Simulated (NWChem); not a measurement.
Molecule: BH3OCl2; SMILES of its parts ClBCl.O

```xyz
7

B      0.1828     0.6039     0.0000
H      0.3554     1.8011     0.0000
Cl    -0.5356    -0.0794    -1.5497
Cl    -0.5356    -0.0794     1.5497
O      1.7044    -0.0935     0.0000
H      1.6523    -0.6865    -0.7887
H      1.6523    -0.6865     0.7887
```
Atoms are numbered in this order, from 1.

Results from NWChem. Medium grid unless said otherwise, to which SCAN and Minnesota functionals are sensitive. Coordinates come from a PBE-D3(BJ)/def2-SVP optimisation. Hybrids' shares of exact exchange are those that their runs print; pure functionals count as 0. The functionals differ in more than this share.

```
row               share of exact exchange  highest occupied level (eV)
----------------  -----------------------  ---------------------------
PBE/def2-SVP                         0.00                        -6.80
N12/def2-SVP                         0.00                        -6.69
B3LYP/def2-SVP                       0.20                        -7.93
PBE0/def2-SVP                        0.25                        -8.25
r2SCAN0/def2-SVP                     0.25                        -8.51
M06-2X/def2-SVP                      0.54                     withheld
```

**Question.** Fit a straight line of the last column on the one before it, predict the withheld value, and compare with the run.

**Answer.** 
1. Means of the 5 shown rows: x = 0.140, y = -7.636. Slope Σ(x − x̄)(y − ȳ)/Σ(x − x̄)² = -0.4308/0.06700 = -6.430; intercept -6.736.
2. The shown rows scatter about the line by 0.101 (root mean square); the largest residual is -0.17, at r2SCAN0/def2-SVP.
3. At x = 0.54 (M06-2X/def2-SVP; beyond the shown range) the line gives -10.21.
4. The run gives -9.57, +0.64 from the line, 6.3 times the scatter.
